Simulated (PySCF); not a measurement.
Isomers of C3H14FNSi3, one GFN2-xTB conformer each. Single-point energies are computed at PBE0/pcSseg-1 (PySCF, gas phase, no added dispersion term), electronic only.

Question: Rank them by PBE0/pcSseg-1 energy, lowest first (kJ/mol).
A. `[CH3:1][C@H:2]([NH2:3])[CH2:4][SiH2:5][SiH2:6][SiH2:7][F:8]` with C1–C2–N3–H 60° and -58°, C1–C2–C4–Si5 -178°, C2–C4–Si5–Si6 -35°, C4–Si5–Si6–Si7 -63°, Si5–Si6–Si7–F8 15°
B. `[CH3:1][NH:2][Si:3]([CH3:4])([CH3:5])[SiH2:6][SiH2:7][F:8]` with C1–N2–Si3–C4 64°, N2–Si3–Si6–Si7 -161°, Si3–Si6–Si7–F8 -19°
C. `[NH2:1][CH2:2][CH2:3][Si:4]([SiH3:5])([SiH3:6])[CH2:7][F:8]` with H–N1–C2–C3 69° and -171°, N1–C2–C3–Si4 58°, C2–C3–Si4–Si5 84°, C3–Si4–C7–F8 -66°
D. `[CH3:1][C:2]([CH3:3])([NH:4][SiH3:5])[SiH2:6][SiH2:7][F:8]` with C1–C2–N4–Si5 178°, C1–C2–Si6–Si7 -69°, C2–Si6–Si7–F8 178°
E. `[CH3:1][NH:2][C@:3]([CH3:4])([SiH3:5])[SiH2:6][SiH2:7][F:8]` with C1–N2–C3–C4 -56°, N2–C3–Si6–Si7 37°, C3–Si6–Si7–F8 158°
F. `[NH2:1][CH2:2][CH2:3][SiH2:4][Si@@H:5]([F:6])[CH2:7][SiH3:8]` with H–N1–C2–C3 67° and -174°, N1–C2–C3–Si4 42°, C2–C3–Si4–Si5 164°, C3–Si4–Si5–F6 160°, Si4–Si5–C7–Si8 -174°

Answer: B (0.0), F (85.9), A (90.3), D (108.6), E (182.8), C (282.1).

As drawn, the lowest has an Si–F bond, which the highest lacks. Neighbours about 10 kJ/mol apart or less (NCC[SiH2][Si@@H](F)C[SiH3] and C[C@H](N)C[SiH2][SiH2][SiH2]F) can change places with a better method, another conformer or zero-point energy. GFN2-xTB itself gives, in the same order: 92.1, 149.6, 114.7, 0.0, 121.6, 353.7. GFN2-xTB puts CC(C)(N[SiH3])[SiH2][SiH2]F lowest instead; measured from each level's own lowest isomer, the values differ by up to 108.6 kJ/mol (CC(C)(N[SiH3])[SiH2][SiH2]F: 0.0 against 108.6).

Which frontier levels, dipoles and rotational constants go with these structures?

| SMILES | HOMO (eV, PBE0/pcSseg-1) | LUMO (eV) | dipole (D) | A, B, C (MHz) |
| --- | --- | --- | --- | --- |
| CN[Si](C)(C)[SiH2][SiH2]F | -6.56 | -0.77 | 2.23 | 1741, 638.1, 563.1 |
| NCC[SiH2][Si@@H](F)C[SiH3] | -7.15 | -0.20 | 4.31 | 2730, 414.2, 378.5 |
| C[C@H](N)C[SiH2][SiH2][SiH2]F | -7.19 | -0.71 | 2.87 | 1445, 774.2, 618.9 |
| CC(C)(N[SiH3])[SiH2][SiH2]F | -7.00 | -0.76 | 3.19 | 1511, 717.9, 589.0 |
| CN[C@](C)([SiH3])[SiH2][SiH2]F | -6.83 | -0.62 | 3.57 | 1565, 712.7, 626.3 |
| NCC[Si]([SiH3])([SiH3])CF | -7.15 | -0.33 | 3.49 | 1214, 754.9, 728.6 |

Cost: 6 timed runs behind this (PBE0/pcSseg-1 NMR shielding; inputs of 22 atoms) took 51 to 98 s of wall time each (median 63 s), on one thread of Arm Neoverse N1 or Arm Neoverse V1. The hosts were shared with other jobs, which can slow a run.
